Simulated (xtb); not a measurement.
C2H6N, doublet, at a GFN2-xTB geometry.

xtb was given this input:
```
$ xtb mol.xyz --gfn 1 --uhf 1 --vipea --json

# file mol.xyz
9

C      1.21038693    -0.06406637    -0.15447247
N     -0.03444764     0.29146863    -0.69345432
C     -1.17764586     0.09419832     0.09441112
H      1.69188543    -0.78651789    -0.82594247
H      1.17367087    -0.48123491     0.86338227
H      1.86282087     0.81854994    -0.16149219
H     -0.98869500    -0.34877932     1.08415297
H     -1.88247399    -0.53875757    -0.45942133
H     -1.68933161     1.05710944     0.22084392
```

What does this run give for the vertical electron affinity (with the method's empirical shift), vertical ionisation energy (with the method's empirical shift)?


```json
{
 "vertical electron affinity (with the method's empirical shift)": "0.51 eV",
 "vertical ionisation energy (with the method's empirical shift)": "8.88 eV"
}
```
